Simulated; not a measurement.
Cf I, 98 electrons, occupied as [Rn] 5f9 6d1 7s2 (not the ground configuration). Calculated with a radial shooting solver on a logarithmic mesh with Libxc functionals: Dirac Kohn-Sham, PBE, spin-unpolarised, spherical densities, finite nucleus; open shells fill j = l - 1/2 first; Fermi nuclear charge, rms radius 5.84 fm (estimated from 0.836 A^(1/3) + 0.57 fm).

X-ray form factor f0, the Fourier transform of the density (f0(0) = 98):

| sin(theta)/lambda (1/angstrom) | f0 (electrons) |
|---|---|
| 0.05 | 96.377 |
| 0.1 | 92.521 |
| 0.15 | 87.901 |
| 0.2 | 83.146 |
| 0.25 | 78.444 |
| 0.3 | 73.923 |
| 0.4 | 65.809 |
| 0.5 | 59.091 |
| 0.6 | 53.545 |
| 0.8 | 44.872 |
| 1 | 38.359 |
| 1.25 | 32.102 |
| 1.5 | 27.083 |
| 2 | 19.681 |

Timing: the run behind this needed 0.23 s of wall time on one thread (processor not recorded).
